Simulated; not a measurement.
Minus the highest occupied eigenvalue as an estimate of the ionisation energy, Sn20+ to Sn39+. The LB94 potential has the -1/r tail that LDA and GGA lack but no energy functional. All-electron calculation, Dirac Kohn-Sham, LB94 model potential, spin-unpolarised, spherical densities, finite nucleus; open shells fill j = l - 1/2 first; Fermi nuclear charge, rms radius 4.6519 fm. Program: a radial shooting solver on a logarithmic mesh with Libxc functionals.

species  configuration   HOMO  -e(HOMO) (eV)  <r> (bohr)  IE, NIST (eV)       kind
Sn20+    [Ar] 3d10 4s2  4s1/2         618.33       0.710            608     theory
Sn21+    [Ar] 3d10 4s1  4s1/2         651.94       0.701          642.4  semi-emp.
Sn22+        [Ar] 3d10  3d5/2         1118.9       0.307           1127     theory
Sn23+         [Ar] 3d9  3d5/2         1190.6       0.302           1195     theory
Sn24+         [Ar] 3d8  3d5/2         1263.8       0.298           1269     theory
Sn25+         [Ar] 3d7  3d5/2         1338.7       0.294           1347     theory
Sn26+         [Ar] 3d6  3d5/2         1415.1       0.290           1421     theory
Sn27+         [Ar] 3d5  3d5/2         1493.1       0.286           1508     theory
Sn28+         [Ar] 3d4  3d3/2         1584.0       0.279           1596     theory
Sn29+         [Ar] 3d3  3d3/2         1665.7       0.276           1676     theory
Sn30+         [Ar] 3d2  3d3/2         1749.0       0.272           1763     theory
Sn31+         [Ar] 3d1  3d3/2         1833.7       0.269           1844     theory
Sn32+             [Ar]  3p3/2         2070.4       0.304           2074  semi-emp.
Sn33+     [Ne] 3s2 3p5  3p3/2         2147.1       0.302           2142  semi-emp.
Sn34+     [Ne] 3s2 3p4  3p3/2         2224.6       0.299           2227  semi-emp.
Sn35+     [Ne] 3s2 3p3  3p3/2         2303.0       0.297           2326  semi-emp.
Sn36+     [Ne] 3s2 3p2  3p1/2         2441.8       0.286           2443  semi-emp.
Sn37+     [Ne] 3s2 3p1  3p1/2         2523.8       0.284           2499  semi-emp.
Sn38+         [Ne] 3s2  3s1/2         2692.6       0.297           2687  semi-emp.
Sn39+         [Ne] 3s1  3s1/2         2771.9       0.294         2762.5  semi-emp.

Reference values: NIST Atomic Spectra Database (exp. = measured, semi-emp. = semi-empirical, theory = theoretical value adopted there). Spin polarisation and multiplet splitting are left out.

Beside tabulated values, note that spin-unpolarised runs miss the spin-polarisation part of the exchange energy of open shells.

Run times: 20 timed runs behind this needed 0.05 to 0.08 s of wall time each (median 0.08 s), on one thread (processor not recorded).
